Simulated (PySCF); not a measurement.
**SMILES C#C/C=C\C[AsH2], C$_{5}$H$_{7}$As**

Molfile (atoms numbered from 1):
```
C5H7As
     RDKit          3D

 13 12  0  0  0  0  0  0  0  0999 V2000
    2.2849   -1.2034   -0.2085 C   0  0  0  0  0  0  0  0  0  0  0  0
    1.7389   -0.1338   -0.2612 C   0  0  0  0  0  0  0  0  0  0  0  0
    1.0912    1.1158   -0.3311 C   0  0  0  0  0  0  0  0  0  0  0  0
   -0.1488    1.3220    0.1211 C   0  0  0  0  0  0  0  0  0  0  0  0
   -0.9951    0.2665    0.7241 C   0  0  0  0  0  0  0  0  0  0  0  0
   -2.1851   -0.5488   -0.6766 As  0  0  0  0  0  3  0  0  0  0  0  0
    2.7756   -2.1297   -0.1642 H   0  0  0  0  0  0  0  0  0  0  0  0
    1.6645    1.9186   -0.7768 H   0  0  0  0  0  0  0  0  0  0  0  0
   -0.5905    2.3062    0.0227 H   0  0  0  0  0  0  0  0  0  0  0  0
   -1.6459    0.6883    1.4952 H   0  0  0  0  0  0  0  0  0  0  0  0
   -0.3817   -0.5245    1.1576 H   0  0  0  0  0  0  0  0  0  0  0  0
   -1.0775   -1.3422   -1.3021 H   0  0  0  0  0  0  0  0  0  0  0  0
   -2.5348   -1.7344    0.1821 H   0  0  0  0  0  0  0  0  0  0  0  0
  1  2  3  0
  2  3  1  0
  3  4  2  0
  4  5  1  0
  5  6  1  0
  1  7  1  0
  3  8  1  0
  4  9  1  0
  5 10  1  0
  5 11  1  0
  6 12  1  0
  6 13  1  0
M  END
```

Theory: GIAO B97-2/pcSseg-1 magnetisability, rotational g tensor and spin-rotation constants, non-relativistic, gas phase (PySCF 2.14.0). Geometry: GFN2-xTB.

The calculation is non-relativistic, which matters for the atoms heavier than Zn.

What are the magnetisability and the molar susceptibility?

Isotropic -1256 × 10⁻³⁰ J/T², or -75.6 × 10⁻⁶ cm³/mol; principal values -1388, -1222, -1158 × 10⁻³⁰ J/T², anisotropy 206 × 10⁻³⁰ J/T² (root of half the summed squared differences of the principal values). The susceptibility is in cgs units.

Split it along the inertial axes a, b, c into diamagnetic and paramagnetic parts about the centre of mass, with the quadrupole moment.


```csv
axis,χ (10⁻⁶ cm³/mol),diamagnetic (10⁻⁶ cm³/mol),paramagnetic (10⁻⁶ cm³/mol),summed x² of all electrons (Å²),quadrupole Θ (D Å)
a,-76.0,-377.2,301.2,221.8,-5.16
b,-73.5,-1049.0,975.5,63.5,+6.94
c,-77.4,-1210.3,1132.9,25.4,-1.78
```
Anisotropies 2χaa − χbb − χcc = -1.1 and 2χbb − χaa − χcc = +6.4 × 10⁻⁶ cm³/mol. Θ is traceless in Buckingham's convention.

And the rotational g tensor?


| axis | rotational constant (GHz) | g | nuclear part | electronic part |
| --- | --- | --- | --- | --- |
| a | 4.4759 | -0.0142 | 0.6193 | -0.6334 |
| b | 1.1488 | -0.0088 | 0.5177 | -0.5265 |
| c | 0.9949 | -0.0034 | 0.5261 | -0.5295 |

Asymmetric top; isotopes 75As, 12C, 1H; no vibrational averaging.

Run time: the PySCF run behind this (13 atoms in its input) needed 37 s (wall time) on one thread of Arm Neoverse N1, with a peak memory of 0.78 GiB. The host was shared with other jobs, which can slow a run.
